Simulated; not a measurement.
Values are calculated unless marked as measured or tabulated.
All-electron atom: Es2+ in [Rn] 5f11. Level of theory: Dirac Kohn-Sham, PBE, spin-unpolarised, spherical densities, point nucleus; open shells are shared between the two j in proportion to 2j + 1 (a radial shooting solver on a logarithmic mesh with Libxc functionals).

Spin-orbit splittings of the eigenvalues, e(l+1/2) - e(l-1/2), with zeta = 2 splitting/(2l+1) and mean radii in bohr:

| shell | occ. | splitting (eV) | zeta (eV) | <r> j=l-1/2 | <r> j=l+1/2 |
|---|---|---|---|---|---|
| 2p | 6 | 5558 | 3705 | 0.04023 | 0.05148 |
| 3p | 6 | 1305 | 870.3 | 0.1228 | 0.1430 |
| 3d | 10 | 252.3 | 100.9 | 0.1227 | 0.1285 |
| 4p | 6 | 352.7 | 235.2 | 0.2808 | 0.3193 |
| 4d | 10 | 62.85 | 25.14 | 0.3133 | 0.3243 |
| 4f | 14 | 17.34 | 4.955 | 0.3076 | 0.3129 |
| 5p | 6 | 90.44 | 60.30 | 0.5964 | 0.6776 |
| 5d | 10 | 13.38 | 5.351 | 0.7429 | 0.7709 |
| 5f | 11 | 1.793 | 0.5124 | 1.126 | 1.169 |
| 6p | 6 | 13.86 | 9.238 | 1.427 | 1.699 |
| 6d | 0 | 0.7726 | 0.3090 | 2.595 | 2.733 |
| 7p | 0 | 1.679 | 1.119 | 3.874 | 4.419 |

Time and hardware: the calculation behind this needed 0.32 s (wall time) on one thread (processor not recorded).
